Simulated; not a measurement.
## Energy profile

The step: CH₅Al ([CH3][AlH2]) + CH₃N ([CH2][NH]) → C₂H₈AlN ([CH3][CH2][NH][AlH2]); bonds formed: C2–C6; dative contacts that become bonds: Al1–N5; bonds broken: Al1–C2 (atoms numbered as in the saddle structure below).

```csv
atom,x (Å),y (Å),z (Å)
Al1,0.1640,-1.0765,0.6717
C2,1.0901,0.6442,-0.2175
H3,0.6239,-2.3624,-0.1335
H4,0.3867,-0.8085,2.2197
N5,-1.6225,-0.4882,0.2404
C6,-0.9980,0.2830,-0.6577
H7,1.1893,0.9609,-1.2538
H8,1.0496,1.5131,0.4389
H9,2.0229,0.1011,0.0068
H10,-2.0126,0.0635,0.9982
H11,-0.7429,-0.1888,-1.6038
H12,-1.1504,1.3587,-0.7095
```

Electronic energies by CCSD(T) at an estimated basis limit (MP2 extrapolated from triple and quadruple zeta, plus CCSD(T) − MP2 in triple zeta), on PBE0-D4/def2-TZVP structures; C2H8AlN, closed shell; no counterpoise correction. Computed with an electronic-structure code (basis: def2-TZVPP and def2-QZVPP); correlated methods freeze the cores. Extrapolation: Hartree–Fock as exp(−7.88 √X), correlation as X^−2.97.

(1) Give the profile in kJ/mol, counted from the separated reactants. (Judge from chemistry; the value comes from the calculation.)

T1 diagnostic: at most 0.016.

Answers

(1) Computed:
```
                                                                                                                                      point  kJ/mol
separated: CH5Al (linked as [CH3][AlH2]; Al1, C2, H3, H4, H7, H8, H9; singlet) + CH3N (linked as [CH2][NH]; N5, C6, H10, H11, H12; singlet)     0.0
                                                                                                                            start structure  -120.5
                                                                                                                                     saddle     1.4
                                                                                                                              end structure  -190.0
```

For scale, one of the runs: CCSD(T)/def2-TZVPP, 247 basis functions, launched by `dft run in.yaml --threads 4 --pin off --events-out ev --progress --plain --max-ram 9574MiB`. The run took 78 s on 4 CPU threads of an Arm Neoverse V2 (shared host), with 5 GiB of host memory at its peak.
